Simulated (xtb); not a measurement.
xtb input (GFN2-xTB):

```bash
xtb mol.xyz --gfn 2 --sp --chrg 0 --uhf 1
```
mol.xyz:
```
3

Zn    -0.31844413    -0.15179643    -0.25598999
O      1.05853335     0.39959528     0.84027797
H      1.08505726     1.35713060     0.95747594
```

End of the output:

```
         :::::::::::::::::::::::::::::::::::::::::::::::::::::
         ::                     SUMMARY                     ::
         :::::::::::::::::::::::::::::::::::::::::::::::::::::
         :: total energy              -5.085349368952 Eh    ::
         :: gradient norm              0.012533175538 Eh/a0 ::
         :: HOMO-LUMO gap              6.873270038686 eV    ::
         ::.................................................::
         :: SCC energy                -5.102522331736 Eh    ::
         :: -> isotropic ES            0.063602267099 Eh    ::
         :: -> anisotropic ES         -0.000013586324 Eh    ::
         :: -> anisotropic XC         -0.000356614973 Eh    ::
         :: -> dispersion             -0.000823541905 Eh    ::
         :: repulsion energy           0.017172962784 Eh    ::
         :: add. restraining           0.000000000000 Eh    ::
         :: total charge              -0.000000000000 e     ::
         :::::::::::::::::::::::::::::::::::::::::::::::::::::

           -------------------------------------------------
          |                Property Printout                |
           -------------------------------------------------

    * Orbital Energies and Occupations

         #    Occupation            Energy/Eh            Energy/eV
      -------------------------------------------------------------
         1        2.0000           -0.6504632             -17.7000
         2        2.0000           -0.5278565             -14.3637
         3        2.0000           -0.4584668             -12.4755
         4        2.0000           -0.4283789             -11.6568
         5        1.0000           -0.3476793              -9.4608 (HOMO)
         6                         -0.0950913              -2.5876 (LUMO)
         7                         -0.0920552              -2.5049
         8                          0.0621157               1.6903
         9                          0.3343174               9.0972
      -------------------------------------------------------------
                  HL-Gap            0.2525880 Eh            6.8733 eV
             Fermi-level           -0.3047072 Eh           -8.2915 eV

     #   Z          covCN         q      C6AA      α(0)
     1  30 Zn       0.728     0.277   325.183    43.283
     2   8 O        1.531    -0.562    24.363     6.658
     3   1 H        0.807     0.285     0.768     1.377

 Mol. C6AA /au·bohr⁶  :        543.856138
 Mol. C8AA /au·bohr⁸  :      33065.657031
 Mol. α(0) /au        :         51.317754

Wiberg/Mayer (AO) data.
largest (>0.10) Wiberg bond orders for each atom

 ---------------------------------------------------------------------------
Note: The following floating-point exceptions are signalling: IEEE_DENORMAL
normal termination of xtb
     #   Z sym  total        # sym  WBO       # sym  WBO       # sym  WBO
 ---------------------------------------------------------------------------
     1  30 Zn   1.049 --     2 O    1.026
     2   8 O    1.921 --     1 Zn   1.026     3 H    0.895
     3   1 H    0.919 --     2 O    0.895
 ---------------------------------------------------------------------------

Topologies differ in total number of bonds
Writing topology from bond orders to xtbtopo.mol

molecular dipole:
                 x           y           z       tot (Debye)
 q only:       -0.707       0.227      -0.511
   full:       -0.636       0.384      -0.442       2.198
molecular quadrupole (traceless):
                xx          xy          yy          xz          yz          zz
 q only:       -1.528       1.045       2.260      -0.971       1.029      -0.732
  q+dip:       -2.026       1.351       2.958      -1.371       1.324      -0.932
   full:       -2.700       1.075       3.946      -2.094       1.191      -1.246

           -------------------------------------------------
          | TOTAL ENERGY               -5.085349368952 Eh   |
          | GRADIENT NORM               0.012533175538 Eh/α |
          | HOMO-LUMO GAP               6.873270038686 eV   |
           -------------------------------------------------

------------------------------------------------------------------------
------------------------------------------------------------------------
 total:
 SCF:
```
